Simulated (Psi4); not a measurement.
Psi4 was given this input:
```
memory 2 GB

molecule {
1 2
C    -1.06388584    1.45690823   -1.06697605
Si   -0.13299615    0.04835905   -0.22346662
C     1.25951677   -0.76400865   -1.35353272
C    -1.17598286   -1.61597947   -0.08841501
Cl    0.65375513    0.46638785    1.57263565
H    -1.46681516    1.16911933   -2.03646840
H    -1.90020482    1.80571732   -0.46111094
H    -0.42194131    2.32283395   -1.22899336
H     1.74584862   -1.58379685   -0.83628964
H     0.82833941   -1.11182989   -2.28480650
H     1.97324999    0.03065881   -1.54527291
H    -1.50789154   -1.92907517   -1.07125381
H    -2.03001358   -1.36973709    0.53421811
H    -0.59035104   -2.40103118    0.37724679
}

set {
  basis 6-31g*
  reference uhf
  freeze_core true
  mp2_type conv
  scf_type pk
  puream true
  d_convergence 1e-8
}

energy('mp2')
print_variables()
```

Problem. What MP2 correlation energy does MP2/6-31G* (Psi4) give?

Solution. -0.5850 Eh

Problem. Predict the total energy from MP2/6-31G*.

Solution. -867.5600 Eh

Problem. Estimate the nuclear repulsion energy that MP2/6-31G* returns for this input.

Solution. 297.3495 Eh

Problem. Estimate the number of basis functions that MP2/6-31G* returns for this input.

Solution. 96

These values belong to the state on which the SCF converged, which isn't shown to be the lowest.
